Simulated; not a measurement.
Question: The mean radii <r> (bohr) of the occupied orbitals of an atom or ion are listed with their occupations. Calculated with a radial shooting solver on a logarithmic mesh with Libxc functionals: scalar-relativistic Kohn-Sham, PBE, spin-polarised, spherical densities, point nucleus.

orbital  occ.      <r>
1s up       1  0.01216
1s down     1  0.01216
2s up       1  0.05104
2s down     1  0.05104
2p up       3  0.04873
2p down     3  0.04873
3s up       1   0.1320
3s down     1   0.1320
3p up       3   0.1382
3p down     3   0.1382
3d up       5   0.1262
3d down     5   0.1262
4s up       1   0.2837
4s down     1   0.2837
4p up       3   0.3093
4p down     3   0.3093
4d up       5   0.3197
4d down     5   0.3197
4f up       7   0.3101
4f down     7   0.3100
5s up       1   0.5775
5s down     1   0.5769
5p up       3   0.6554
5p down     3   0.6546
5d up       5   0.7583
5d down     5   0.7576
6s up       1    1.273
6s down     1    1.278
6p up       3    1.626
6p down     3    1.634
5f up       7    1.147
5f down     4    1.161
7s up       1    3.504

Name the element and its charge. Open shells, if any, are filled with parallel spins first.

Answer: Z = 99, einsteinium, charge +1: Es+ in [Rn] 5f11 7s1. The 1s radius gives Z: for a bare nucleus <r> = (2 gamma + 1)/(2Z) with gamma = sqrt(1 - (Z/c)^2), 0.01203 bohr for Z = 99, and screening makes it slightly larger (0.01216 here). The occupations add up to 98, and the charge is Z minus that.

Time and hardware: the run behind this took 0.57 s of wall time on one thread (processor not recorded).
